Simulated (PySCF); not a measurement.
The PySCF input:
```python
from pyscf import gto, scf, solvent

mol = gto.M(
    atom='''
P    -1.052500   -0.337700    0.491800
P     1.043000    0.208100    0.579500
H    -1.481100    0.981800    0.361800
H    -1.148500   -0.557600   -0.881400
H     1.476800   -1.043700    0.148300
H     1.162200    0.749200   -0.699800
''',
    basis='def2-svp',
    charge=-1,
    spin=1,
    verbose=4,
)

mf = scf.UHF(mol)
mf = mf.PCM()
mf.with_solvent.method = 'IEF-PCM'
mf.with_solvent.eps = 19.264
mf.kernel()
```

Question: What is the computed total energy (HF/def2-SVP, IEF-PCM(2-propanol) in PySCF)?

Answer: -683.5326 Eh

Question: Estimate the number of basis functions that HF/def2-SVP, IEF-PCM(2-propanol) returns for this input.

Answer: 56

Question: What nuclear repulsion energy does HF/def2-SVP, IEF-PCM(2-propanol) give?

Answer: 90.7497 Eh

Question: What is the computed HOMO energy (HF/def2-SVP, IEF-PCM(2-propanol))?

Answer: -2.01 eV

These values belong to the state on which the SCF converged, which isn't shown to be the lowest.
